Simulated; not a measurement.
Born–Oppenheimer molecular dynamics of H7N3Si (11 atoms, charge 0, multiplicity 1). It starts at the highest image of a converged band. Of that band: Beside the main top the profile has a ripple of under 15 meV (maxima at images 2, 5), which may be a very shallow well or noise. Neighbouring images differ by up to 2.2 eV, so the band resolves the path poorly. A vibrational analysis at the climbing image gives one clearly imaginary mode, 1366i cm⁻¹: a first-order saddle point.

Method: RKS PBE-D4/6-31G*.

```yaml
ensemble: NVE (velocity Verlet)
time_step: 0.5 fs
steps_asked: 200
starting_velocities_drawn_for: 300 K
seed: 2191
```

Frames 2.5 fs apart, positions in Å, forces in eV/Å.

Velocities at 60 fs (Å/ps):

```
Si 0.02 -0.58 0.56
H 121.35 -22.11 -88.72
N -3.66 -5.28 5.55
H -0.10 9.19 28.35
H -38.18 7.35 -16.80
N -2.78 18.38 0.34
H 8.92 29.09 -14.60
H -21.22 -20.20 -15.26
N 2.13 -7.75 -0.20
H -23.85 -20.93 10.27
H 12.35 -40.51 2.08
```

```xyz
11
Properties=species:S:1:pos:R:3:forces:R:3 time_fs=60 energy_less_start_eV=-1.616 T=1689
Si -0.274 0.026 0.209 4.42 -0.78 2.60
H -0.598 0.034 1.881 -0.59 0.12 -2.13
N 1.606 0.082 0.289 -3.10 0.70 -1.54
H 2.037 -0.734 0.644 0.63 -1.22 0.64
H 1.936 0.915 0.748 0.33 0.47 0.32
N -0.583 1.498 -0.622 -0.85 0.61 -0.37
H -1.188 2.280 -0.360 -0.13 -0.41 0.33
H -0.461 1.531 -1.633 0.26 -0.16 -0.09
N -0.503 -1.673 -0.363 -0.19 1.87 -0.97
H -1.272 -1.916 0.258 -0.75 -0.90 -0.41
H -0.758 -1.698 -1.399 -0.04 -0.30 1.64
11
Properties=species:S:1:pos:R:3:forces:R:3 time_fs=62.5 energy_less_start_eV=-1.476 T=1565
Si -0.269 0.024 0.213 4.32 -0.56 -1.45
H -0.324 -0.017 1.621 -1.76 0.20 1.90
N 1.591 0.070 0.299 -1.71 -0.28 -1.29
H 2.051 -0.739 0.731 -0.18 0.29 0.02
H 1.854 0.952 0.718 0.50 0.25 0.28
N -0.591 1.545 -0.622 -0.05 -0.86 -0.99
H -1.172 2.343 -0.387 -0.35 -0.18 0.35
H -0.509 1.477 -1.662 0.05 0.12 0.90
N -0.499 -1.688 -0.363 -1.70 1.19 1.72
H -1.332 -1.986 0.257 1.10 -0.03 -1.47
H -0.730 -1.806 -1.355 -0.23 -0.13 0.04
11
Properties=species:S:1:pos:R:3:forces:R:3 time_fs=65 energy_less_start_eV=-0.579 T=803
Si -0.256 0.020 0.212 2.68 -0.11 -5.81
H -0.148 -0.057 1.486 -1.78 -0.02 6.43
N 1.568 0.057 0.304 0.28 0.28 -0.53
H 2.057 -0.731 0.821 -0.85 1.22 -0.63
H 1.800 0.998 0.702 0.25 -1.00 -0.25
N -0.600 1.587 -0.627 0.36 -1.80 -0.06
H -1.175 2.393 -0.393 -0.31 -0.30 0.22
H -0.553 1.431 -1.646 -0.04 0.42 0.32
N -0.502 -1.699 -0.358 -1.35 1.12 2.06
H -1.337 -2.061 0.178 0.76 0.20 -0.45
H -0.713 -1.923 -1.308 0.01 0.00 -1.31
11
Properties=species:S:1:pos:R:3:forces:R:3 time_fs=67.5 energy_less_start_eV=-0.963 T=1126
Si -0.236 0.017 0.202 1.92 -0.24 -0.05
H -0.084 -0.095 1.671 -2.12 0.24 0.79
N 1.546 0.045 0.306 0.36 1.25 -1.26
H 2.017 -0.661 0.878 -0.32 0.00 -0.10
H 1.763 0.992 0.674 0.29 -0.60 -0.26
N -0.607 1.623 -0.631 0.54 -2.00 1.33
H -1.196 2.424 -0.386 -0.16 -0.60 0.09
H -0.600 1.409 -1.614 -0.15 0.42 -0.88
N -0.511 -1.705 -0.345 -0.02 0.94 -1.28
H -1.307 -2.129 0.076 -1.18 -0.34 1.33
H -0.692 -2.034 -1.322 0.82 0.92 0.29
11
Properties=species:S:1:pos:R:3:forces:R:3 time_fs=70 energy_less_start_eV=-0.765 T=959
Si -0.212 0.012 0.191 0.80 -0.28 2.34
H -0.141 -0.120 1.926 -1.78 0.34 -1.79
N 1.525 0.038 0.302 -0.03 0.89 -2.25
H 1.959 -0.593 0.932 0.26 -1.23 0.70
H 1.745 0.958 0.633 0.55 1.03 0.06
N -0.612 1.649 -0.630 0.88 -2.53 0.62
H -1.227 2.422 -0.373 -0.27 -0.50 0.17
H -0.656 1.412 -1.624 -0.22 0.56 -0.20
N -0.520 -1.707 -0.336 -0.86 -0.13 -1.44
H -1.329 -2.208 0.042 -0.22 0.50 0.94
H -0.626 -2.094 -1.325 0.90 1.34 0.85
11
Properties=species:S:1:pos:R:3:forces:R:3 time_fs=72.5 energy_less_start_eV=-0.740 T=938
Si -0.187 0.007 0.184 -1.18 -0.28 2.64
H -0.302 -0.125 2.083 -1.04 0.33 -2.47
N 1.505 0.035 0.290 1.78 0.20 -0.28
H 1.909 -0.583 1.015 -0.44 -0.06 -0.59
H 1.757 0.973 0.592 0.35 0.47 -0.23
N -0.613 1.665 -0.627 0.89 -2.69 -0.43
H -1.274 2.389 -0.348 -0.30 -0.45 0.33
H -0.724 1.448 -1.646 -0.07 0.54 0.73
N -0.533 -1.709 -0.332 -1.62 -0.10 0.68
H -1.364 -2.258 0.063 1.13 1.42 -0.07
H -0.508 -2.079 -1.287 0.51 0.61 -0.32
11
Properties=species:S:1:pos:R:3:forces:R:3 time_fs=75 energy_less_start_eV=-0.956 T=1123
Si -0.164 0.002 0.183 -3.29 -0.27 2.41
H -0.526 -0.110 2.094 -0.29 0.32 -2.67
N 1.493 0.034 0.277 3.26 0.86 1.10
H 1.836 -0.582 1.068 -0.40 0.55 -1.21
H 1.788 1.012 0.537 -0.08 -0.97 -0.52
N -0.610 1.670 -0.625 0.40 -1.96 0.08
H -1.337 2.328 -0.305 0.11 -0.70 0.38
H -0.796 1.514 -1.631 0.10 0.10 0.23
N -0.553 -1.711 -0.326 -0.12 1.64 0.96
H -1.343 -2.232 0.083 0.19 0.54 -0.18
H -0.359 -2.028 -1.263 0.13 -0.11 -0.59
11
Properties=species:S:1:pos:R:3:forces:R:3 time_fs=77.5 energy_less_start_eV=-1.289 T=1410
Si -0.148 -0.004 0.187 -4.82 -0.09 1.76
H -0.767 -0.075 1.947 0.43 0.31 -2.50
N 1.494 0.036 0.267 2.73 0.98 0.05
H 1.744 -0.554 1.058 0.57 -0.26 0.04
H 1.818 1.002 0.453 0.09 -0.53 -0.21
N -0.606 1.666 -0.623 -0.03 -1.43 0.97
H -1.395 2.226 -0.239 0.46 -0.71 0.37
H -0.863 1.586 -1.604 0.18 -0.27 -0.55
N -0.572 -1.706 -0.317 2.98 3.28 -1.49
H -1.318 -2.179 0.098 -1.73 -1.08 0.39
H -0.207 -1.980 -1.264 -0.86 -0.19 1.16
11
Properties=species:S:1:pos:R:3:forces:R:3 time_fs=80 energy_less_start_eV=-1.773 T=1824
Si -0.142 -0.010 0.194 -5.26 0.34 0.41
H -0.983 -0.023 1.654 0.92 0.28 -1.50
N 1.506 0.041 0.258 1.27 -0.46 -0.72
H 1.685 -0.541 1.048 1.25 -0.66 0.88
H 1.856 0.968 0.359 0.69 1.00 0.23
N -0.602 1.656 -0.617 -0.35 -1.39 0.53
H -1.427 2.084 -0.152 0.42 -0.39 0.21
H -0.918 1.644 -1.601 0.46 -0.34 0.09
N -0.580 -1.688 -0.313 1.40 2.31 -0.17
H -1.371 -2.173 0.124 0.31 -0.04 -0.85
H -0.101 -1.945 -1.206 -1.10 -0.65 0.90
11
Properties=species:S:1:pos:R:3:forces:R:3 time_fs=82.5 energy_less_start_eV=-1.912 T=1943
Si -0.147 -0.015 0.203 -3.54 0.91 -2.14
H -1.151 0.046 1.279 0.06 0.26 1.09
N 1.524 0.045 0.246 0.98 -0.97 0.93
H 1.696 -0.558 1.079 1.11 0.54 -0.53
H 1.929 0.979 0.275 0.19 0.02 0.34
N -0.599 1.639 -0.608 -0.49 -1.36 0.28
H -1.433 1.919 -0.054 0.33 -0.01 -0.25
H -0.946 1.681 -1.595 0.56 -0.29 0.61
N -0.582 -1.660 -0.310 -0.64 1.55 1.76
H -1.413 -2.174 0.105 1.47 0.66 -1.24
H -0.054 -1.950 -1.103 -0.03 -1.31 -0.86
11
Properties=species:S:1:pos:R:3:forces:R:3 time_fs=85 energy_less_start_eV=-1.569 T=1650
Si -0.160 -0.019 0.207 -0.84 1.35 -3.47
H -1.319 0.131 0.966 -1.30 0.11 2.82
N 1.546 0.045 0.238 0.82 -0.28 1.52
H 1.772 -0.547 1.083 0.83 0.81 -0.99
H 2.011 0.990 0.213 -0.63 -1.15 0.40
N -0.598 1.617 -0.598 -0.13 -1.24 1.12
H -1.420 1.754 0.029 0.23 0.53 -0.86
H -0.943 1.702 -1.558 0.19 -0.13 -0.12
N -0.586 -1.625 -0.300 1.40 0.89 -0.30
H -1.383 -2.143 0.020 -0.44 -0.27 0.01
H -0.017 -2.027 -1.036 -0.15 -0.63 -0.14
11
Properties=species:S:1:pos:R:3:forces:R:3 time_fs=87.5 energy_less_start_eV=-1.255 T=1379
Si -0.175 -0.019 0.204 -0.99 2.15 -1.97
H -1.546 0.218 0.808 0.42 -0.71 1.98
N 1.572 0.044 0.237 -0.48 -0.40 0.69
H 1.900 -0.495 1.037 0.69 -0.18 0.01
H 2.061 0.944 0.172 -0.44 -0.07 0.16
N -0.598 1.590 -0.584 0.59 -0.98 1.19
H -1.395 1.621 0.063 -0.35 1.18 -0.89
H -0.927 1.716 -1.528 -0.01 0.00 -0.68
N -0.583 -1.587 -0.292 2.68 -1.41 -2.11
H -1.376 -2.126 -0.068 -1.49 -0.43 0.64
H 0.011 -2.138 -0.977 -0.63 0.86 0.98
```

Of the whole run (100 fs, mean temperature of the second half 1324 K): The conserved energy stayed within 0.62 meV per atom of its start (net change 0.14 meV per atom), so the integration is sound. The kinetic energy rose, since the run started high on the potential surface and went downhill. A run of 0.1 ps of so small a system gives no equilibrium averages. The orbitals stay closed-shell, which can raise the energy where a bond breaks towards radicals; this wasn't checked here.

Run time: 8.6 min on 1 thread of Arm Neoverse V1 (shared host), peak memory 0.11 GiB.
